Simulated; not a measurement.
C6H15NbO3S⁺, that is NbS(OEt)3 with one electron fewer, relaxed as a doublet with UKS PBE-D4/def2-SVP, starting from the PBE-D4/def2-SVP geometry of the neutral singlet. Force threshold 0.03 eV/Å.

In the def2 sets Nb takes a core potential; there is no spin–orbit coupling.

Start:

```xyz
26

Nb   -0.251    0.101    0.016
S     1.746   -0.786    0.015
O    -0.758    0.468    1.798
C    -0.452    0.382    3.179
C     0.921    0.958    3.497
H    -1.248    0.929    3.732
H    -0.509   -0.685    3.494
H     1.135    0.868    4.582
H     1.710    0.417    2.937
H     0.971    2.031    3.222
O    -1.468   -1.114   -0.762
C    -1.704   -2.339   -1.433
C    -1.017   -3.511   -0.747
H    -2.806   -2.493   -1.471
H    -1.352   -2.243   -2.486
H    -1.209   -4.450   -1.306
H     0.079   -3.348   -0.698
H    -1.396   -3.640    0.288
O    -0.209    1.703   -0.984
C     0.553    2.652   -1.708
C     1.394    2.000   -2.796
H    -0.159    3.388   -2.146
H     1.202    3.210   -0.995
H     1.986    2.767   -3.337
H     2.094    1.260   -2.357
H     0.749    1.477   -3.532
```

```csv
step,energy (eV),largest force component (eV/Å),SCF passes
1,-24960.0948,2.913,66
2,-24960.3615,1.197,43
3,-24960.4977,0.386,37
4,-24960.5385,0.168,30
5,-24960.5688,0.405,32
6,-24960.5934,0.303,31
7,-24960.6198,0.209,31
8,-24960.6265,0.254,32
9,-24960.6376,0.142,32
10,-24960.6411,0.071,32
11,-24960.6438,0.045,30
12,-24960.6449,0.050,30
13,-24960.6456,0.031,32
14,-24960.6471,0.045,34
15,-24960.6475,0.100,34
16,-24960.6491,0.044,32
17,-24960.6499,0.033,31
18,-24960.6502,0.025,32
```

Force components are those of the run's own axes.

End:

```xyz
26

Nb    0.278   -0.095    0.004
S     2.422   -0.989    0.084
O    -0.310    0.231    1.711
C    -0.498    0.486    3.113
C     0.798    0.922    3.768
H    -1.288    1.263    3.191
H    -0.893   -0.453    3.556
H     0.618    1.104    4.847
H     1.579    0.141    3.680
H     1.177    1.865    3.324
O    -0.727   -1.408   -0.805
C    -1.619   -2.394   -1.338
C    -1.296   -3.769   -0.784
H    -2.650   -2.076   -1.069
H    -1.521   -2.354   -2.444
H    -1.996   -4.508   -1.223
H    -0.264   -4.074   -1.050
H    -1.412   -3.800    0.318
O     0.516    1.473   -0.932
C     0.568    2.646   -1.751
C     1.346    2.390   -3.028
H    -0.485    2.937   -1.962
H     1.023    3.448   -1.133
H     1.374    3.321   -3.629
H     2.390    2.094   -2.805
H     0.869    1.600   -3.642
```

By distances, no bond broke or formed. The bond that changes most is Nb1–S2, from 2.19 to 2.32 Å (atoms count from 1).

No frequencies were taken in this run, so the end may be a saddle point.

Hardware: 2 threads of AMD EPYC 7R13 on a shared host and a share (18 GiB) of an NVIDIA H100 80GB HBM3. Wall time 98 s, peak host memory 0.91 GiB.
